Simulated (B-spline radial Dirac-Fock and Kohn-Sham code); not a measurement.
**Two-hole binding energies of Cm³⁺**

System: curium as Cm³⁺, 1s2 2s2 2p6 3s2 3p6 3d10 4s2 4p6 4d10 4f14 5s2 5p6 5d10 5f7 6s2 6p6, inside a Watson sphere of charge -3 and radius 2.2 Å (a model of the Madelung potential; inside it an electron's potential energy is raised by 19.6 eV).

Input file task.json (cfg lists n, l and occupation; rrms is the nuclear radius in fm):

```json
{"items": [{
  "Z": 96,
  "q": 3,
  "cfg": [[1, 0, 2], [2, 0, 2], [2, 1, 6], [3, 0, 2], [3, 1, 6], [3, 2, 10], [4, 0, 2], [4, 1, 6], [4, 2, 10], [4, 3, 14], [5, 0, 2], [5, 1, 6], [5, 2, 10], [5, 3, 7], [6, 0, 2], [6, 1, 6]],
  "A": 247,
  "rrms": 5.8153,
  "watson": [-3, 2.2],
  "do": ["binding", "quiet", "double"]
}]}
```

Launch: `python xray_run.py task.json out`

Model: Dirac-Fock energy differences between relaxed states, corrected for Breit and QED terms. Program: a B-spline atomic structure program. U is the two-hole binding energy less the two single-hole energies, the effective repulsion of the holes after relaxation. Each two-hole energy is an average over J within one jj subconfiguration.

```
          holes  E(a) (eV)  E(b) (eV)  E(ab) (eV)  U (eV)
           1s⁻²   128244.5   128244.5    258688.9  2200.0
   1s⁻¹ 3d3/2⁻¹   128244.5     4241.8           ?       ?
           2s⁻²    24546.7    24546.7     49439.7   346.3
   2s⁻¹ 2p3/2⁻¹    24546.7    18984.6     43823.0   291.7
2p1/2⁻¹ 2p3/2⁻¹    23667.0    18984.6     43010.6   359.0
        2p3/2⁻²    18984.6    18984.6     38297.9   328.7
   2s⁻¹ 3p1/2⁻¹    24546.7     5961.6     30659.2   150.9
   2s⁻¹ 3d3/2⁻¹    24546.7     4241.8     28935.5   146.9
   2p3/2⁻¹ 3s⁻¹    18984.6     6360.2     25481.0   136.2
        3d3/2⁻²     4241.8     4241.8      8593.0   109.4
4d3/2⁻¹ 4d5/2⁻¹      939.1      885.5      1864.7    40.0
        5p1/2⁻²      329.1      329.1       682.7    24.6
        5p3/2⁻²      256.7      256.7       534.9    21.5
5d3/2⁻¹ 5d5/2⁻¹      144.0      133.0       297.2    20.2
```

**Question.** Give the missing two-hole energy and U.

**Answer.** E(ab) = 132638.2 eV and U = 152.0 eV.

Values without a named source are computed, but for edge energies of neutral atoms, which are taken from tables.
